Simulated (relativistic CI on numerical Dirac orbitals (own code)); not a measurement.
**Radial parameters of Rf6+**

Method of calculation: Dirac-Coulomb-Breit CI, KLI orbitals optimised for each configuration, model QED, unscaled Slater integrals (own radial code, finite nucleus).

Slater integrals F^k, G^k are unscaled and averaged over j, outside the closed core [Xe] 4f14; ζ comes from projecting the Hamiltonian with its Breit term on Σ l·s of the shell.

- 5d¹⁰5f¹²6s²6p⁶: F^2(5f,5f) = 113180, F^4(5f,5f) = 74896, F^6(5f,5f) = 55390, ζ(5f) = 6960.9 cm⁻¹; <r>(5f) = 0.8888, <r^2>(5f) = 0.9267 (bohr units).
- 5d¹⁰5f¹⁴6s²6p⁴: F^2(6p,6p) = 79004, ζ(6p) = 127230 cm⁻¹; <r>(6p) = 1.357, <r^2>(6p) = 2.064 (bohr units).
- 5d¹⁰5f¹³6s²6p⁵: ζ(5f) = 6664.3, F^2(5f,6p) = 72544, G^2(5f,6p) = 42135, G^4(5f,6p) = 32259, ζ(6p) = 129950 cm⁻¹; <r>(5f) = 0.8993, <r^2>(5f) = 0.9507, <r>(6p) = 1.348, <r^2>(6p) = 2.035 (bohr units).

Averages of the first 10 configurations, taken without configuration mixing, which lowers the lowest level and can move excited configurations by several eV; other configurations of the list can lie among them:

```csv
Configuration,Parity,States,Average energy above the lowest level (eV)
5d¹⁰5f¹²6s²6p⁶,even,91,3.9
5d¹⁰5f¹⁴6s²6p⁴,even,15,34.6
5d¹⁰5f¹³6s²6p⁵,even,84,18.4
5d¹⁰5f¹²6s²6p⁵6d,odd,5460,48.4
5d¹⁰5f¹¹6s²6p⁶6d,odd,3640,36.1
5d¹⁰5f¹¹6s²6p⁶7s,odd,728,42.8
5d¹⁰5f¹³6s²6p⁴6d,odd,2100,62.3
5d¹⁰5f¹²6s²6p⁵6f,even,7644,78.9
5d¹⁰5f¹¹6s²6p⁶7p,even,2184,55.5
5d¹⁰5f¹²6s6p⁶6d,even,1820,97.9
```

Cost: the calculation behind this took 2.5 s on one thread (processor not recorded).
